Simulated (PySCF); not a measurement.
**Spinor energies of Ra⁸²⁺ (radium, charge +82)**

Start: [He] 2s2 2p2; 2p1/2 filled at m_j = -1/2, +1/2. Calculated with PySCF 2.14 in an uncontracted even-tempered set (16 s from 78 bohr⁻², ratio 2.4; 13 p from 100 bohr⁻², ratio 2.4; 5 d from 330 bohr⁻², ratio 2.6; 4 f from 490 bohr⁻², ratio 2.6): generalised Hartree-Fock with the X2C-1e Hamiltonian and a Gaussian nucleus; one run each with spin-orbit coupling (SO) switched off, then screened by Boettger's factors.

```
spinor shell  electrons  ε, spin-free (eV)  ε, screened SO (eV)  weight of nominal j (screened SO)  rms radius, screened SO (bohr)
       1s1/2          2          -114806.5            -114657.4                              1.000                          0.0163
       2s1/2          2           -28307.1             -28260.9                              1.000                          0.0641
       2p1/2          2           -25550.2             -27886.4                              1.000                          0.0535
```

```tsv
quantity	spin-free	screened SO
E (hartree)	-12733.97377	-12909.30696
M_J	0	0
⟨J²⟩	2.000	0.000
⟨L²⟩	2.000	1.333
⟨S²⟩	2.000	1.333
```

Breit and QED terms are absent; they matter most for the inner s and p1/2 levels.

Densities and radii are taken from the X2C orbitals without a picture-change correction, which distorts them close to the nucleus.

Without spin-orbit coupling the j labels of p, d and f shells carry no meaning; the spin-free column gives the mean over the occupied spinors of each nl shell.

Cost: of two timed runs behind this, the shorter took 2.1 s of wall time and the longer 4.7 s, on one thread of Intel Xeon 6975P-C. The hosts were shared, so the times are rough. Work shared with other runs, such as the integrals, isn't counted.
